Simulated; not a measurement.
Input:

Input:
```yaml
crystal:
  periodic: [false, false, false]
  atoms:
    - {symbol: B, position_ang: [-0.00000000, -0.00000000, -0.20072794]}
    - {symbol: H, position_ang: [0.00000000, 0.00000000, 1.00363971]}
basis:
  gaussian:
    orbitals: def2-TZVPD
hamiltonian:
  xc: {name: r2SCAN0}
total_charge: 1
magnetization: {spin_polarized: true, initial_magnetization: 1}
output: {forces: true}
```

**Question.** Which total energy does the run end on?

**Answer.** -24.92122 Eh (r2SCAN0/def2-TZVPD). The basis has 46 functions.
